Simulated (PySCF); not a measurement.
## C8H16N2: full NMR table

```
Formula                               : C8H16N2
SMILES                                : CC/C=N/N=C(CC)CC
InChI                                 : InChI=1S/C8H16N2/c1-4-7-9-10-8(5-2)6-3/h7H,4-6H2,1-3H3/b9-7+
Point group of the computed structure : C1
Degrees of unsaturation               : 2
Carbon signals                        : 8
Proton signals                        : 7
```

Atom-mapped SMILES (the numbers label the heavy atoms): `[CH3:1][CH2:2]/[CH:3]=[N:4]/[N:5]=[C:6]([CH2:7][CH3:8])[CH2:9][CH3:10]`; H(Xn) means a hydrogen on atom n.

Theory: PBE0/pcSseg-1 with gauge-including orbitals, GFN2-xTB structure, in PySCF 2.14 (gas phase, non-relativistic Hamiltonian, single conformer, equivalent nuclei averaged).

Scale: ¹H (σ = 31.72 ppm) and ¹³C (σ = 186.93 ppm) vs TMS; ¹⁵N (σ = 267.73 ppm) against NH3 (reference shieldings calculated alike).

| carbon | δC, type | δH (multiplicity) | HMBC from (2–3 bonds) | span of the C tensor (ppm) |
| --- | --- | --- | --- | --- |
| C1 | 14.6, CH3 | 1.16 (t) | H(C3), H(C2) | 22 |
| C2 | 33.5, CH2 | 2.31 (m) | H(C3), H(C1) | 31 |
| C3 | 137.3, CH | 6.46 (t) | H(C2), H(C1) | 139 |
| C6 | 148.4, C | – | H(C9), H(C7), H(C10), H(C8) | 159 |
| C7 | 25.8, CH2 | 2.01 (q) | H(C9), H(C8) | 25 |
| C8 | 19.0, CH3 | 1.11 (t) | H(C7) | 38 |
| C9 | 34.1, CH2 | 2.21 (q) | H(C7), H(C10) | 35 |
| C10 | 15.1, CH3 | 1.17 (t) | H(C9) | 27 |

Other nuclei:
```csv
atoms,nucleus,environment,δ (ppm),σ (ppm)
N4,¹⁵N,imine nitrogen,391.2,-123.5
N5,¹⁵N,imine nitrogen,382.0,-114.3
```

1. Carbon types of the structure: 1 × C, 1 × CH, 3 × CH2, 3 × CH3, which accounts for all hydrogens.
2. δC 148.4, 137.3: C=N carbon.
3. δC 34.1, 33.5, 25.8: sp3 CH2; saturated and bonded to C and H only.
4. δC 19.0, 15.1, 14.6: methyl carbon; a saturated carbon with 1 carbon neighbour and no heteroatom attached.
5. δH 6.46: hydrogen on a C=N carbon.
6. δH 1.17, 1.16, 1.11: hydrogen on a methyl carbon.

Shifts are as computed. Against solution values, carbons near 30 ppm lie about +3 ppm off and those near 130 ppm about +5 ppm. Of 1211 compounds with measured shifts, 218 miss one by over three times the rms of a fit or turn the order of signals round; such compounds aren't used in these exercises. Experimental scales use liquid or dissolved standards, which lie at an offset from isolated NH3 (liquid NH3: subtract about 20 ppm). Unscaled 15N shifts of sp2 nitrogen come out 20 to 40 ppm too high even then. Multiplicities follow the n + 1 count of equivalent neighbours, as no J values were calculated; m marks all less simple cases, F and P coupling included.

The PBE0/pcSseg-1 NMR shielding run behind this (26 atoms in its input) needed 59 s (wall time) on one thread of Arm Neoverse V2, with a peak memory of 1.1 GiB. The host was shared, so the time is rough.
